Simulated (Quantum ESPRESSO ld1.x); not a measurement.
The run below uses ld1.x (Quantum ESPRESSO 7.5).

```
 &input
    zed=86.0,
    iswitch=1,
    rel=2,
    dft='PW91',
    config='[Hg] 6p3',
    rel_dist='energy',
    verbosity='high',
    lsmall=.true.,
    prefix='ld1',
    max_out_wfc=37,
    file_charge='ld1.rho',
 /
```

Command: `OMP_NUM_THREADS=1 ld1.x < ld1.in > ld1.out`

Output (excerpt):

```
     Program LD1 v.7.5 starts

     --------------------------- All-electron run ----------------------------

     dirac relativistic calculation

     atomic number is 86.00
     dft =PW91   lsd =0 sic =0 latt =0  beta=0.20 tr2=1.0E-14
     Exchange-correlation= PW91
                           (   1   4   2   2   0   0   0)
     mesh =2133 r(mesh) =  99.64887 a.u. xmin = -8.00 dx = 0.00800
     1 Ry =  13.60569312 eV, c = 137.03599908

     n l j   nl                  e(Ry)          e(Ha)          e(eV)
     Spin orbit split results
     1 0 0.5 1S 1( 2.00)   -7239.155615419   -3619.577807709 -98493.7297730
     2 0 0.5 2S 1( 2.00)   -1318.741625755    -659.370812878 -17942.3938685
     2 1 0.5 2P 1( 2.00)   -1268.592203651    -634.296101826 -17260.0762211
     2 1 1.5 2P 1( 4.00)   -1066.293787338    -533.146893669 -14507.6660495
     3 0 0.5 3S 1( 2.00)    -325.055180912    -162.527590456  -4422.6010395
     3 1 0.5 3P 1( 2.00)    -302.375195208    -151.187597604  -4114.0241140
     3 1 1.5 3P 1( 4.00)    -256.618633223    -128.309316612  -3491.4743733
     4 0 0.5 4S 1( 2.00)     -79.191185443     -39.595592722  -1077.4509672
     4 1 0.5 4P 1( 2.00)     -69.207589886     -34.603794943   -941.6172298
     4 1 1.5 4P 1( 4.00)     -57.704070092     -28.852035046   -785.1038696
     3 2 1.5 3D 1( 4.00)    -219.930575346    -109.965287673  -2992.3079165
     3 2 2.5 3D 1( 6.00)    -210.355687295    -105.177843648  -2862.0349280
     5 0 0.5 5S 1( 2.00)     -17.008661515      -8.504330758   -231.4146290
     5 1 0.5 5P 1( 2.00)     -13.393208951      -6.696604476   -182.2238909
     5 1 1.5 5P 1( 4.00)     -10.983926417      -5.491963209   -149.4439321
     4 2 1.5 4D 1( 4.00)     -41.586901754     -20.793450877   -565.8186232
     4 2 2.5 4D 1( 6.00)     -39.444895469     -19.722447734   -536.6751430
     6 0 0.5 6S 1( 2.00)      -3.699738865      -1.849869433    -50.3375116
     5 2 1.5 5D 1( 4.00)      -5.807508853      -2.903754426    -79.0151833
     5 2 2.5 5D 1( 6.00)      -5.479700955      -2.739850478    -74.5551296
     4 3 2.5 4F 1( 6.00)     -18.406705909      -9.203352954   -250.4359920
     4 3 3.5 4F 1( 8.00)     -17.888990814      -8.944495407   -243.3921193
     6 1 0.5 6P 1( 2.00)      -2.771270817      -1.385635408    -37.7050603
     6 1 1.5 6P 1( 1.00)      -2.419197242      -1.209598621    -32.9148553
     Averaged results
     1 0     1S 1( 2.00)   -7239.155615419   -3619.577807709 -98493.7297730
     2 0     2S 1( 2.00)   -1318.741625755    -659.370812878 -17942.3938685
     2 1     2P 1( 6.00)   -1133.726592776    -566.863296388 -15425.1361067
     3 0     3S 1( 2.00)    -325.055180912    -162.527590456  -4422.6010395
     3 1     3P 1( 6.00)    -271.870820552    -135.935410276  -3698.9909535
     4 0     4S 1( 2.00)     -79.191185443     -39.595592722  -1077.4509672
     4 1     4P 1( 6.00)     -61.538576690     -30.769288345   -837.2749897
     3 2     3D 1(10.00)    -214.185642515    -107.092821258  -2914.1441234
     5 0     5S 1( 2.00)     -17.008661515      -8.504330758   -231.4146290
     5 1     5P 1( 6.00)     -11.787020595      -5.893510298   -160.3705851
     4 2     4D 1(10.00)     -40.301697983     -20.150848992   -548.3325351
     6 0     6S 1( 2.00)      -3.699738865      -1.849869433    -50.3375116
     5 2     5D 1(10.00)      -5.610824114      -2.805412057    -76.3391511
     4 3     4F 1(14.00)     -18.110868712      -9.055434356   -246.4109219
     6 1     6P 1( 3.00)      -2.536555100      -1.268277550    -34.5115903

     final scf error:  8.6E-15 reached in  39 iterations

     Etot =  -47242.556106 Ry,  -23621.278053 Ha, -642767.720725 eV

     Ekin =   56084.401208 Ry,   28042.200604 Ha,  763067.151822 eV
     Encl = -120278.640723 Ry,  -60139.320361 Ha,-1636474.274922 eV
     Eh   =   17802.716933 Ry,    8901.358466 Ha,  242218.303341 eV
     Exc  =    -851.033524 Ry,    -425.516762 Ha,  -11578.900966 eV

     normalization and overlap integrals

     s(1S/1S) =  1.000000  <r> =   0.0150  <r2> =    0.0003  r(max) =   0.0091
     LC norm =  0.89083188 + SC norm =  0.10916812 =  1.00000000
     s(2S/2S) =  1.000000  <r> =   0.0625  <r2> =    0.0047  r(max) =   0.0536
     LC norm =  0.97461125 + SC norm =  0.02538875 =  1.00000000
     s(2P/2P) =  1.000000  <r> =   0.0510  <r2> =    0.0033  r(max) =   0.0395
     LC norm =  0.97451517 + SC norm =  0.02548483 =  1.00000000
     s(2P/2P) =  1.000000  <r> =   0.0604  <r2> =    0.0045  r(max) =   0.0472
     LC norm =  0.97791835 + SC norm =  0.02208165 =  1.00000000
     s(3S/3S) =  1.000000  <r> =   0.1625  <r2> =    0.0304  r(max) =   0.1504
     LC norm =  0.99138495 + SC norm =  0.00861505 =  1.00000000
     s(3P/3P) =  1.000000  <r> =   0.1532  <r2> =    0.0275  r(max) =   0.1400
     LC norm =  0.99143892 + SC norm =  0.00856108 =  1.00000000
     s(3P/3P) =  1.000000  <r> =   0.1703  <r2> =    0.0337  r(max) =   0.1566
     LC norm =  0.99243338 + SC norm =  0.00756662 =  1.00000000
     s(4S/4S) =  1.000000  <r> =   0.3564  <r2> =    0.1435  r(max) =   0.3374
     LC norm =  0.99696748 + SC norm =  0.00303252 =  1.00000000
     s(4P/4P) =  1.000000  <r> =   0.3563  <r2> =    0.1446  r(max) =   0.3348
     LC norm =  0.99706720 + SC norm =  0.00293280 =  1.00000000
     s(4P/4P) =  1.000000  <r> =   0.3915  <r2> =    0.1742  r(max) =   0.3685
     LC norm =  0.99745076 + SC norm =  0.00254924 =  1.00000000
     s(3D/3D) =  1.000000  <r> =   0.1475  <r2> =    0.0255  r(max) =   0.1212
     LC norm =  0.99254335 + SC norm =  0.00745665 =  1.00000000
     s(3D/3D) =  1.000000  <r> =   0.1526  <r2> =    0.0272  r(max) =   0.1261
     LC norm =  0.99280221 + SC norm =  0.00719779 =  1.00000000
     s(5S/5S) =  1.000000  <r> =   0.7691  <r2> =    0.6619  r(max) =   0.7216
     LC norm =  0.99911518 + SC norm =  0.00088482 =  1.00000000
     s(5P/5P) =  1.000000  <r> =   0.8109  <r2> =    0.7396  r(max) =   0.7510
     LC norm =  0.99920509 + SC norm =  0.00079491 =  1.00000000
     s(5P/5P) =  1.000000  <r> =   0.8948  <r2> =    0.9003  r(max) =   0.8201
     LC norm =  0.99932943 + SC norm =  0.00067057 =  1.00000000
     s(4D/4D) =  1.000000  <r> =   0.3924  <r2> =    0.1776  r(max) =   0.3569
     LC norm =  0.99765571 + SC norm =  0.00234429 =  1.00000000
     s(4D/4D) =  1.000000  <r> =   0.4033  <r2> =    0.1875  r(max) =   0.3656
     LC norm =  0.99775207 + SC norm =  0.00224793 =  1.00000000
     s(6S/6S) =  1.000000  <r> =   1.7807  <r2> =    3.5381  r(max) =   1.6187
     LC norm =  0.99981212 + SC norm =  0.00018788 =  1.00000000
     s(5D/5D) =  1.000000  <r> =   1.0525  <r2> =    1.2654  r(max) =   0.9173
     LC norm =  0.99951474 + SC norm =  0.00048526 =  1.00000000
     s(5D/5D) =  1.000000  <r> =   1.0860  <r2> =    1.3476  r(max) =   0.9471
     LC norm =  0.99954173 + SC norm =  0.00045827 =  1.00000000
     s(4F/4F) =  1.000000  <r> =   0.4043  <r2> =    0.1936  r(max) =   0.3191
     LC norm =  0.99810252 + SC norm =  0.00189748 =  1.00000000
     s(4F/4F) =  1.000000  <r> =   0.4101  <r2> =    0.1991  r(max) =   0.3242
     LC norm =  0.99814178 + SC norm =  0.00185822 =  1.00000000
     s(6P/6P) =  1.000000  <r> =   2.0178  <r2> =    4.5606  r(max) =   1.8106
     LC norm =  0.99985463 + SC norm =  0.00014537 =  1.00000000
     s(6P/6P) =  1.000000  <r> =   2.2336  <r2> =    5.5812  r(max) =   2.0090
     LC norm =  0.99988004 + SC norm =  0.00011996 =  1.00000000

     LC charge = 82.37119618 + SC charge =  0.62880383 = 83.00000000

     ------------------------ End of All-electron run ------------------------
```

Run on one thread of a shared host, so times are rough (Intel(R) Xeon(R) Processor @ 2.60GHz): 0.84 s of CPU time, 0.87 s wall, 39 iterations on 2133 mesh points.
